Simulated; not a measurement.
Values are calculated unless marked as measured or tabulated.
Problem. The einsteinium ion Es38+, configuration [Kr] 4d10 4f13 5s2 (not the ground configuration). Code: a radial shooting solver on a logarithmic mesh with Libxc functionals. Model: Dirac Kohn-Sham, B86b exchange with PBE correlation, spin-unpolarised, spherical densities, finite nucleus; open shells are shared between the two j in proportion to 2j + 1; Fermi nuclear charge, rms radius 5.85 fm (estimated from 0.836 A^(1/3) + 0.57 fm). Some entries of the table are withheld. Estimate them.

orbital,occ.,eigenvalue (hartree),r(max) (bohr)
1s1/2,2,-5142.658,0.007066
2s1/2,2,-1027.479,(1)
2p1/2,2,(2),0.03012
2p3/2,4,(3),0.04000
3s1/2,2,-300.2367,0.1225
3p1/2,2,-285.8032,0.1127
3p3/2,4,-237.6458,0.1321
3d3/2,4,-214.9281,0.1009
3d5/2,6,-205.5756,0.1059
4s1/2,2,-112.4656,0.2700
4p1/2,2,(4),0.2648
4p3/2,4,(5),0.3004
4d3/2,4,-81.62132,(6)
4d5/2,6,-79.15313,(7)
4f5/2,5.57143,-65.28985,(8)
4f7/2,7.42857,-64.57954,(9)
5s1/2,2,-56.05499,0.5249

Solution. 
(1) 2s1/2 r(max) (bohr): 0.04324
(2) 2p1/2 eigenvalue (hartree): -996.5143
(3) 2p3/2 eigenvalue (hartree): -792.3837
(4) 4p1/2 eigenvalue (hartree): -105.7362
(5) 4p3/2 eigenvalue (hartree): -92.25536
(6) 4d3/2 r(max) (bohr): 0.2861
(7) 4d5/2 r(max) (bohr): 0.2958
(8) 4f5/2 r(max) (bohr): 0.2447
(9) 4f7/2 r(max) (bohr): 0.2487

Cost: the calculation behind this needed 0.13 s of wall time on one thread (processor not recorded).
